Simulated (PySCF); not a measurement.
HSSi, SMILES [SH+]=[Si] (connectivity only; charge and spin as stated), charge +1, multiplicity 1. Heavy atoms are numbered as in [Si:1]=[SH+:2]. Hydrogens are named by the atom that carries them.

Coordinates come from a B3LYP-D3(BJ)/def2-TZVP optimisation. The isomer is the one that the SMILES or the coordinates give; other isomers of the formula were not compared.

Level of theory: ωB97X/def2-TZVPD run with PySCF.

ESP charges are fitted to the potential on shells at 1.4 to 2.0 van der Waals radii. Atomic charges (e), one atom of each kind:

| atom | meta-Löwdin | IAO | ESP fit |
|---|---|---|---|
| Si1 | (withheld) | 0.89 | 0.70 |
| S2 (SH) | (withheld) | -0.06 | 0.10 |
| H on S2 | (withheld) | 0.17 | 0.19 |

Question: Fill in the missing entries. (Estimate from the structure and the level; the computed values follow.)

Answer: 
- Si1, meta-Löwdin: 0.84
- S2 (SH), meta-Löwdin: -0.01
- H on S2, meta-Löwdin: 0.17
